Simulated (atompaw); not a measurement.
## Logarithmic derivatives: strontium, PAW (atompaw)

strontium, PAW, made with atompaw 4.2.0.5 (PBE, scalar-relativistic). Core [Ar] 3d10, reference 4s2 4p6 4d0 5s1 5p0 (charge +1). Waves: 4s (bound): rc 1.75 bohr; 5s (bound): rc 2.25 bohr; 4p (bound): rc 2.50 bohr; 5p (bound, empty): rc 2.80 bohr; 4d (bound, empty): rc 2.80 bohr; 4d channel at 0.45 Ry: rc 2.70 bohr. Local part: troulliermartins scheme with l = 3 at 0.5 Ry, radius 2.60 bohr. Core correction: smooth core density matched at 2.05 bohr. Augmentation charge: sinc compensation charge, radius 2.10 bohr; PAW radius 2.80 bohr; waves and projectors: custom polynom2 7 10 vanderbiltortho.

The phase is arctan(r·u′/u) with u = r·R(r), unwrapped; energies in Ry, scanned from -5 to 5 Ry. A pole is an energy at which the radial function vanishes at the test radius. The pseudo phase is shifted by a multiple of π to meet the all-electron one at the reference energy, and phase errors are pseudo minus all-electron; the curves can meet again beyond the range given. Levels narrower than the energy grid can be missing from the lists of poles.

**Question.** For each channel, where are the poles, and over which energies does the pseudopotential scatter like the atom?

**Answer.**

```csv
channel,radius (bohr),reference energy (Ry),"poles, all-electron","poles, pseudo",unbroken range about the reference energy with phases within 0.05 rad,phase error 1 Ry above the reference energy (rad)
s,2.80,-0.61,"-3.38, 2.61","-3.38, 2.60",the whole range,+0.001
p,2.80,-0.40,"-1.93, 3.74","-1.94, 2.56",below 0.4,-0.107
d,2.80,-0.50,0.33,0.33,below 2.1,+0.000
```

Phases in the p channel:

```
E (Ry)  all-electron  pseudo
 -5.00         1.385   1.381
 -4.76         1.378   1.374
 -4.52         1.370   1.366
 -4.28         1.361   1.357
 -4.04         1.350   1.346
 -3.80         1.337   1.333
 -3.56         1.321   1.316
 -3.32         1.298   1.294
 -3.08         1.266   1.261
 -2.84         1.212   1.206
 -2.60         1.090   1.083
 -2.36         0.502   0.489
 -2.12        -1.314  -1.314
 -1.88        -1.606  -1.607
 -1.64        -1.700  -1.702
 -1.40        -1.756  -1.758
 -1.16        -1.801  -1.802
 -0.92        -1.844  -1.845
 -0.68        -1.892  -1.892
 -0.44        -1.950  -1.950
 -0.20        -2.028  -2.029
  0.04        -2.142  -2.146
  0.28        -2.324  -2.344
  0.52        -2.638  -2.712
  0.76        -3.148  -3.327
  1.00        -3.696  -3.904
  1.24        -4.059  -4.231
  1.48        -4.267  -4.409
  1.72        -4.393  -4.518
  1.96        -4.476  -4.592
  2.20        -4.535  -4.647
  2.44        -4.579  -4.692
  2.68        -4.613  -4.731
  2.92        -4.642  -4.767
  3.16        -4.665  -4.803
  3.40        -4.686  -4.840
  3.64        -4.705  -4.882
  3.88        -4.722  -4.931
  4.12        -4.739  -4.994
  4.36        -4.755  -5.082
  4.60        -4.771  -5.216
  4.84        -4.787  -5.444
```

The atompaw run behind this took 11 s of wall time on one thread (processor not recorded).
